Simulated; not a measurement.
Cost and result for the atomization energy of C₂H₆FNSSi, SMILES `FC(C=S)N[SiH3]` (12 atoms, 11 bonds).

Cartesian coordinates in Å:
```
F 1.9115 0.3004 -0.2824
C 0.7993 -0.4135 0.1212
C 1.0281 -1.0516 1.4646
S 2.1818 -0.6817 2.5101
N -0.3660 0.3810 0.1777
Si -1.3120 0.7981 -1.2175
H 0.6561 -1.2075 -0.6243
H 0.2696 -1.8033 1.6953
H -0.3801 0.9978 0.9779
H -2.6461 1.2291 -0.7326
H -0.7346 1.8862 -2.0511
H -1.4076 -0.4349 -2.0388
```

Total charge 0; spin multiplicity 1. The geometry is a stationary point of PBE0-D4/def2-TZVP. It is one conformer, not always the lowest. Program: an electronic-structure code. All runs use 2 threads of an AMD EPYC 7R13 on a shared host and a share of an NVIDIA H100 80 GB. Times are those of one run each, without the atoms' runs, and a repeat can differ threefold. Electronic energies, without spin–orbit coupling; frozen cores. CCSD(T)/CBS adds CCSD(T) − MP2 in def2-TZVPP to the MP2 limit, and its time is that of the two runs behind it. T1 = 0.014; the RHF reference is unstable towards UHF. B3LYP takes the VWN-RPA correlation (the form of Gaussian; ORCA's B3LYP/G).

CCSD(T)/CBS is a level of theory with its own doubt, some kJ/mol a heavy atom from the limit and from the frozen cores, so smaller differences don't rank the functionals.

| level | functions | wall time | atomization (kJ/mol) | difference from CCSD(T)/CBS | per bond |
| --- | --- | --- | --- | --- | --- |
| PBE0-D4/def2-TZVPP | 292 | 3.3 s | 4296.9 | 7.3 | 0.7 |
| PBE-D4/def2-TZVPP (with forces) | 292 | 3.8 s | 4399.8 | 110.2 | 10.0 |
| r2SCAN-D4/def2-TZVPP (with forces) | 292 | 4.4 s | 4293.5 | 3.9 | 0.4 |
| B3LYP-D4/def2-TZVPP (with forces) | 292 | 5.5 s | 4292.7 | 3.1 | 0.3 |
| MP2/def2-QZVPP | 548 | 6.5 s | 4316.5 | 26.9 | 2.4 |
| B2PLYP/def2-TZVPP | 292 | 7.5 s | 4239.5 | -50.1 | -4.5 |
| ωB97X-V/def2-TZVPP | 292 | 8 s | 4315.7 | 26.1 | 2.4 |
| CCSD(T)/def2-TZVPP | 292 | 9.5 s | 4160.5 | -129.1 | -11.7 |
| ωB97M-V/def2-TZVPP (with forces) | 292 | 9.5 s | 4313.3 | 23.7 | 2.2 |
| CCSD(T)/CBS(def2) | – | 16 s | 4289.6 | 0.0 | 0.0 |

The D4 term adds +45.2 kJ/mol with B3LYP and +23.9 kJ/mol with PBE0; it sums over pairs of atoms, weighted by their polarisabilities, and B3LYP, whose exchange is more repulsive, gets the larger term. In def2-TZVPP, CCSD(T) changes the Hartree–Fock value by +1177.9 kJ/mol (the triples alone add +80.5 kJ/mol) and MP2 changes it by +1257.2 kJ/mol; breaking electron pairs costs correlation energy, which Hartree–Fock lacks. From PBE to PBE0 (25 % exact exchange), in def2-TZVPP and without D4, the atomization energy moves by −98.7 kJ/mol: exact exchange takes away binding that semilocal exchange gives to molecules.
